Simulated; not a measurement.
`[F][In]([SH])[Br]` + `O[SiH3]` → `[F][In]([SH])[O][SiH3]` + HBr at 400 K and 1 bar (ligand exchange at the In–Br bond).

Calculated with an electronic-structure code (gas phase, PBE0-D4/def2-TZVP geometries, no zero-point term in ΔE). CBS: MP2 limit from def2 TZ/QZ plus the TZ coupled-cluster correction, frozen cores. Elements past krypton have def2 core potentials. For Br, In outer-core shells are correlated without core-valence functions, which leaves a few kJ/mol of doubt a bond. Scalar relativity is left out up to krypton. One conformer a species, not always the lowest.

```csv
species,CCSD(T)/CBS energy (Eh),H − E (kJ/mol),S (J/(mol·K))
`[F][In]([SH])[Br]`,-3261.42177,60.0,393.3
`O[SiH3]`,-366.69042,120.0,276.4
`[F][In]([SH])[O][SiH3]`,-1054.15995,145.0,460.1
HBr,-2573.91920,27.6,207.2
```

H − E and S are ideal-gas, rigid-rotor, harmonic terms from PBE0-D4/def2-TZVP, for one conformer and one mirror image of each species. 1 Eh = 2625.50 kJ/mol, R = 8.31446 J/(mol·K).

Task: By hand: ΔE, ΔH, ΔS and ΔG.

Result: ΔE = (-1054.15995) + (-2573.91920) − (-3261.42177) − (-366.69042) = 0.03304 Eh = 86.7 kJ/mol. Δ(H − E) = 145.0 + 27.6 − 60.0 − 120.0 = -7.4, so ΔH = 79.3 kJ/mol. ΔS = 460.1 + 207.2 − 393.3 − 276.4 = -2.4 J/(mol·K). ΔG = 79.3 − 400 × (-2.4)/1000 = 80.3 kJ/mol.

Task: By hand: the equilibrium constant, and the temperature at which ΔG would vanish if ΔH and ΔS stayed fixed.

Result: log₁₀ K = −ΔG/(RT ln 10) = -10.5. ΔH and −TΔS have one sign here, so there is no such temperature.

The number of gas molecules stays the same, so ΔS is small and ΔH decides. A doubt of 5 kJ/mol in ΔE shifts log₁₀ K by 0.7 here. Other conformers and mirror images would add mixing entropy, several J/(mol·K) or more a flexible species. Modes under 60 cm⁻¹, often nearly free rotors, make the harmonic entropy too high. These are equilibria of isolated gas molecules and say nothing of rates. Largest T1 diagnostic: 0.015 (customary marks: 0.02 for closed shells, 0.045 for open ones).

ΔS is within the doubt of such terms, so its sign, and with it that verdict, could turn.

Wall times of runs on species here (2 to 9 atoms): PBE0-D4/def2-TZVP relaxation (4 runs), 2.5 to 94 s each; PBE0-D4/def2-TZVP vibrational analysis (4 runs), 3.5 s to 4.4 min each. They ran on 2 to 4 threads of AMD EPYC 7R13 or Arm Neoverse N1 (where recorded). Some hosts were shared, so the times are rough. The program was a development build.
